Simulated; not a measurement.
Consider the formal exchange of groups at a Te–H bond: `[SiH3][TeH]` + `[CH3][AlH][O]CS` → `[CH3][AlH][Te][SiH3]` + `OCS`.

Program: an electronic-structure code. Geometries: PBE0-D4/def2-TZVP. ΔE: electronic, gas phase. CCSD(T)/CBS adds triple-zeta CCSD(T) − MP2 to the extrapolated MP2 energy (def2 sets, frozen cores). Functionals use def2-TZVPP. B3LYP here is the variant with VWN-RPA as its local correlation; programs differ in this. def2 core potentials past Kr. For Te outer-core shells are correlated without core-valence functions, which leaves a few kJ/mol of doubt a bond. One conformer a species, not always the lowest. Close contacts that the SMILES don't draw, and that count in the energies: S···Al 2.56 Å in `[CH3][AlH][O]CS`.

```
         level  ΔE (kJ/mol)
     r2SCAN-D4         44.5
       ωB97M-V         39.0
         B3LYP         39.7
MP2/def2-QZVPP         28.5
```

What does CCSD(T)/CBS give? (Best estimate.)

The program gave: +31.3 kJ/mol. The listed levels differ from it by 13.2, 7.7, 8.4, -2.8 kJ/mol.

Largest T1 diagnostic among the species: 0.012.

In def2-TZVPP, CCSD(T) changes the Hartree–Fock value by +9.9 kJ/mol (the triples alone add +1.7 kJ/mol) and MP2 changes it by +4.2 kJ/mol. From PBE to PBE0 (25 % exact exchange), in def2-TZVPP and without D4, ΔE moves by −4.2 kJ/mol.

CCSD(T)/CBS has its own doubt, a few kJ/mol and more with outer-core shells, so smaller differences from it don't rank the levels.

Wall-clock times of runs on species here (6 to 12 atoms): PBE0-D4/def2-TZVPP single point (4 runs), 1.2 to 7.5 s each; B97M-V/def2-TZVPP single point (3 runs), 3.3 to 9 s each; MP2/def2-QZVPP single point (4 runs), 7.5 to 45 s each; CCSD(T)/def2-TZVPP single point (4 runs), 12 s to 5.4 min each. They ran on 2 to 4 threads of various Arm Neoverse and Intel Xeon processors (where recorded). Some hosts were shared, so the times are rough. The program was a development build.
